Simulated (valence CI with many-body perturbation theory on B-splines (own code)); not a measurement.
Cf LXVI in brief

Calculated by relativistic CI+MBPT: five valence electrons over a frozen Dirac-Fock core [Ar] 3d10, radial functions for each j: 9 s, 9 p, 8 d, 6 f, 3 g, 1 h, with the one-electron correlation potential Σ1 (screened to all orders), the two-electron term Σ2, the three-electron term Σ3, Breit, model QED; selected single and double excitations, second order for the rest, scaled by the run's own slope (own B-spline code, finite nucleus).

The last digits are not significant, and no measured levels were compared; by estimate large intervals hold to a few tenths of a per cent, small ones and those within an open d or f shell to about a per cent. Among the levels kept, up to 620 cm⁻¹ of a level comes from second order outside the variational space, and about a tenth of that is noise between levels of different J, which matters for small intervals.

Levels are named by their leading jj configuration (3d3/2^4 stands for four electrons in 3d with j = 3/2), which in mixed levels can hold well under half, so a name can repeat and another be missing.

Rates and lifetimes use the calculated energies. Strong lines usually hold to 10 to 20 %, long lifetimes can be off by a factor of two.

(1) What is the ground level?

(2) Where does the other parity begin?

(3) What is the ionisation energy?

(4) What are the static dipole polarisabilities of the lowest levels?

(5) Among levels below 65.707 Ry, which E1 lines absorb most strongly from the ground level?

Answers

(1) (4s^2 4p1/2^2 4p3/2) J=3/2, composition 49 % 4s²4p³ ²P° + 27 % 4s²4p³ ²D° + 23 % 4s²4p³ ⁴S°, g = 1.334.

(2) At (4s^2 4p1/2^2 4d3/2) J=3/2, 17.865 Ry.

(3) 4576.2 eV; NIST lists 4570 ± 30 eV (theoretical).

(4) (4s^2 4p1/2^2 4p3/2) J=3/2 0.00694 (tensor 0.00033) bohr³, of which the core gives 0.000513.

(5) to (4s^2 4p1/2 4p3/2 4d3/2) J=5/2 at 1.768 nm, f = 0.842; to (4s^2 4p1/2 4p3/2 4d3/2) J=3/2 at 1.759 nm, f = 0.800; to (4s 4p1/2^2 4p3/2^2) J=3/2 at 1.991 nm, f = 0.338.

Run time: the calculation behind this took 59 s (wall time) on one thread of Arm Neoverse V2. The host was shared with other jobs.
